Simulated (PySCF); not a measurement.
# TDDFT excited states: C3H10AsCu

Species: Cu(AsMe3)H, C3H10AsCu (singlet state).
Geometry (PBE0-D3(BJ)/def2-SVP, Å), atoms numbered from 1 in this order:
```xyz
15
C3H10AsCu angstrom
Cu     0.0276   -0.0168   -2.7107
As    -0.0022   -0.0079   -0.3901
C      1.3309   -1.0995    0.5113
C      0.2722    1.7030    0.4913
C     -1.6285   -0.6143    0.4861
H      1.2182   -1.0342    1.6032
H      2.3342   -0.7549    0.2235
H      1.2188   -2.1449    0.1916
H      1.2389    2.1196    0.1763
H     -0.5206    2.3999    0.1852
H      0.2608    1.5886    1.5851
H     -2.4654    0.0272    0.1763
H     -1.8472   -1.6447    0.1730
H     -1.5215   -0.5766    1.5799
H      0.0511   -0.0205   -4.2380
```

Computed, not measured: PySCF 2.14.0, density-fitted response routines, TDDFT CAM-B3LYP/def2-SVPD, vertical, gas phase, core orbitals frozen in the response. The CAM-B3LYP/def2-SVPD calculation is non-relativistic and has no spin–orbit coupling, an omission that weighs most on arsenic.

Problem. List the vertical singlet excitations with oscillator strengths and describe the spectrum.

Solution. 

```csv
state,λ (nm),E (eV),f,symmetry,"main configurations (H = HOMO, L = LUMO)"
S1,276.9,4.48,0.071,E,H→L/L+1 (≥83%)
S2,276.8,4.48,0.071,E,H→L/L+1 (≥83%)
S3,243.3,5.10,0.0000,–,H-3/H-2→L/L+1 (≥87%)
S4,243.3,5.10,0.0000,–,H-3/H-2→L/L+1 (≥87%)
S5,234.3,5.29,0.015,E,H-3/H-2→L/L+1 (≥68%)
S6,234.3,5.29,0.015,E,H-3/H-2→L/L+1 (≥70%)
S7,234.0,5.30,0.0001,–,"H-4→L/L+1 (≥53%), H-5→L/L+1 (≥27%)"
S8,233.4,5.31,0.0005,–,"H-5→L/L+1 (≥39%), H-4→L/L+1 (≥24%)"
S9,233.4,5.31,0.0009,–,"H-5→L/L+1 (≥44%), H-4→L/L+1 (≥17%)"
S10,230.6,5.38,0.0040,A1,"H→L+2 (31%), H→L+3 (19%), H-5→L/L+1 (≥14%)"
S11,220.0,5.64,0.011,E,H-1→L/L+1 (≥79%)
S12,219.9,5.64,0.011,E,H-1→L/L+1 (≥79%)
S13,208.2,5.95,0.121,A1,"H→L+2 (49%), H-5→L/L+1 (≥13%), H-4→L/L+1 (≥13%)"
S14,193.3,6.41,0.0000,–,"H-3/H-2→L+3 (≥52%), H-3/H-2→L+2 (≥37%)"
S15,193.3,6.41,0.0000,–,"H-3/H-2→L+3 (≥52%), H-3/H-2→L+2 (≥37%)"
```

Triplets, Tamm–Dancoff:

```
state  E (eV)  λ (nm)  main configurations (H = HOMO, L = LUMO)
   T1    3.94   314.3                            H→L/L+1 (≥85%)
   T2    3.95   314.2                            H→L/L+1 (≥85%)
   T3    4.99   248.6         H-3/H-2→L/L+1 (≥62%), H→L+3 (15%)
   T4    4.99   248.5                      H-3/H-2→L/L+1 (≥86%)
```

The lowest singlet level (S1/S2) comes at 277 nm (432 kJ/mol) in the ultraviolet; it is of moderate strength. The lowest level is also the most intense of those listed (f = 0.142 summed). S1/S2, S3/S4, S5/S6/S7, S8/S9, S11/S12 and S14/S15 lie within about 0.01 eV of each other in each set; the point group C3v has degenerate representations, and within a degenerate level the listed configurations can mix freely. For S1 the Löwdin share of copper is 58% in HOMO and 48% in LUMO. Of the 15 states listed, 7 reach f = 0.01 and 5 stay under 0.0005. The oscillator strengths of these states sum to 0.321; summed over the whole spectrum of an exact calculation they would give the number of electrons, 90 (Thomas–Reiche–Kuhn). Weighted by f, the mean energy of these states is 5.21 eV. All these states lie below the vertical ionisation energy of 7.91 eV (ΔSCF). Symmetry labels in C3v follow from the direction of the transition dipole and are given only for states with f of 0.002 or more. Orbitals of the list HOMO-3 to LUMO+2 that lie within 0.01 eV of each other are written together with a slash and their weights summed (≥ marks a lower bound); for degenerate orbitals outside that list single weights are arbitrary. Singlets were solved by full linear response, triplets in the Tamm–Dancoff approximation.

On Arm Neoverse V1, one thread, no GPU, shared host with 64 logical CPUs at a one-minute load of 63, this took 2.0 min wall (grids of density and orbitals included) and 1.3 GiB of memory at its peak.
